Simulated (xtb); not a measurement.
xtb input:

```bash
xtb mol.xyz --gfn 2 --sp --chrg -1 --uhf 0
```
mol.xyz:
```
6

C      1.18568515    -0.00032916    -0.46617828
C      0.18032070    -0.08185939     0.39341782
O     -1.18095614     0.08485778    -0.01543692
H      2.14850649    -0.15859626     0.05200681
H      0.15785057    -0.27079231     1.47459053
H     -1.05474301     0.24365758    -0.96653919
```

### Question
Which total energy does the run end on?

### Answer
-9.92481 Eh (GFN2-xTB).
